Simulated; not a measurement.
Results of a calculation; reference values are marked as such.
All-electron atom: V+ in [Ar] 3d4 (the NIST ground configuration). Code: a radial shooting solver on a logarithmic mesh with Libxc functionals. Model: scalar-relativistic Kohn-Sham, TASK exchange with Perdew-Wang LDA correlation, spin-polarised, spherical densities, finite nucleus; open shells are filled with parallel spins first; meta-GGA in the generalised Kohn-Sham scheme; Fermi nuclear charge, rms radius 3.6002 fm.

Normalised radial functions P(r) = r R(r), r in bohr:

```
   r/bohr * 2p down, o 3p up (the largest magnitude, 1.86, reaches the edge; | marks zero, & curves that meet)
 0.006741                             &
  0.00892                             &
   0.0118                             o*
  0.01574                             o*
  0.02083                             |o*
  0.02756                             |o *
  0.03646                             | o  *
  0.04863                             |  o    *
  0.06434                             |   o      *
  0.08514                             |    o          *
   0.1126                             |      o            *
   0.1502                             |       o                *
   0.1988                             |      o                   *
    0.263                             |    o                    *
    0.348                             o                    *
   0.4642                      o      |            *
   0.6142                 o           |      *
   0.8126              o              | *
    1.075               o             |*
    1.423                   o         *
    1.897                        o    *
    2.511                           o *
    3.322                            o*
    4.395                             &
    5.862                             &
    7.756                             &
    10.26                             &
    13.58                             &
```

2p down: eigenvalue -510.60 eV, 0 radial nodes, <r> = 0.273 bohr, 90 % of the charge inside 0.449 bohr. 3p up: eigenvalue -50.119 eV, 1 radial node at r = 0.349 bohr, <r> = 1.04 bohr, 90 % of the charge inside 1.61 bohr.

Cost: the run behind this needed 0.19 s of wall time on one thread (processor not recorded).
